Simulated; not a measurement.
Values are calculated unless marked as measured or tabulated.
Species: Cl+. Configuration: [Ne] 3s2 3p3.5 3d0.5 (fractional occupations, a model configuration).

Code: a radial shooting solver on a logarithmic mesh with Libxc functionals. Model: non-relativistic Kohn-Sham, PBE, spin-polarised, spherical densities, point nucleus; open shells are filled with parallel spins first.

Energy parts (eV):
part                      energy
total                 -12496.655
kinetic                12482.460
electron-nucleus      -29519.965
Hartree                 5292.020
exchange-correlation    -751.170

Orbitals (lengths in bohr, moments of r in powers of bohr; <r^-3> diverges for s and p1/2; r(90%) holds 90 % of the orbital's charge):
orbital,occ.,eigenvalue (eV),<r^4>,<r^-3>,r(90%),<r^2>
1s up,1,-2756.069,0.0003247,-,0.163,0.01123
1s down,1,-2755.621,0.0003245,-,0.163,0.01123
2s up,1,-265.8835,0.1009,-,0.698,0.2365
2s down,1,-265.4309,0.1002,-,0.697,0.2361
2p up,3,-206.6358,0.09122,101.2,0.676,0.2066
2p down,3,-206.0141,0.09047,101.1,0.675,0.2062
3s up,1,-34.5362,10.33,-,2.22,2.521
3s down,1,-31.2792,10.91,-,2.25,2.566
3p up,3,-21.8634,18.71,8.912,2.57,3.269
3p down,0.5,-18.7632,21.43,8.726,2.66,3.444
3d up,0.5,-5.5591,237.4,0.3161,4.84,10.20

The highest occupied level is 3d up at -5.559 eV. The electron density at the nucleus is 3227 e/bohr^3.

Cost: the run behind this took 0.12 s on one thread (processor not recorded).
